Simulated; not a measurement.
Po, configuration [Xe] 4f14 5d9 6s1 6p6 (not the ground configuration). Calculated with a radial shooting solver on a logarithmic mesh with Libxc functionals: Dirac Kohn-Sham, LDA (Slater exchange, Perdew-Wang correlation), spin-unpolarised, spherical densities, finite nucleus; open shells fill j = l - 1/2 first; Fermi nuclear charge, rms radius 5.5628 fm.

Normalised radial functions P(r) = r R(r) (large component), r in bohr:

```
   r/bohr * 5p3/2, o 5d5/2, + 6p1/2 (the largest magnitude, 1.21, reaches the edge; | marks zero, & curves that meet)
 0.001497                             &
 0.002029                             &
  0.00275                             &
 0.003727                             &
 0.005051                             o&
   0.0069                             o&
 0.009352                             o+*
  0.01267                             o +*
  0.01718                             o +  *
  0.02328                             |o +  *
  0.03155                             | o+   *
   0.0431                             | + o  *
  0.05841                             +  *  o
  0.07917                          *+ |       o
   0.1073                    *    +   |       o
   0.1454                   *      +  |    o
   0.1986                          o  * +
   0.2692                  o          |    +      *
   0.3649                  o          |  +          *
   0.4945                         + *o|
   0.6702        *            +       |             o
   0.9156  *                      +   |                      o
    1.241           *                 |      +             o
    1.682                      *      |            o +
    2.279                           * |    o          +
    3.089                             *o         +
     4.22                             &    +
    5.719                             & +
    7.751                             &
```

5p3/2: eigenvalue -105.59 eV, 3 radial nodes at r = 0.0698, 0.199, 0.480 bohr, <r> = 0.941 bohr, 90 % of the charge inside 1.35 bohr. 5d5/2: eigenvalue -37.561 eV, 2 radial nodes at r = 0.179, 0.506 bohr, <r> = 1.17 bohr, 90 % of the charge inside 1.74 bohr. 6p1/2: eigenvalue -9.571 eV, 4 radial nodes at r = 0.0607, 0.179, 0.425, 1.02 bohr, <r> = 2.37 bohr, 90 % of the charge inside 3.52 bohr.

Timing: the calculation behind this took 0.21 s (wall time) on one thread (processor not recorded).
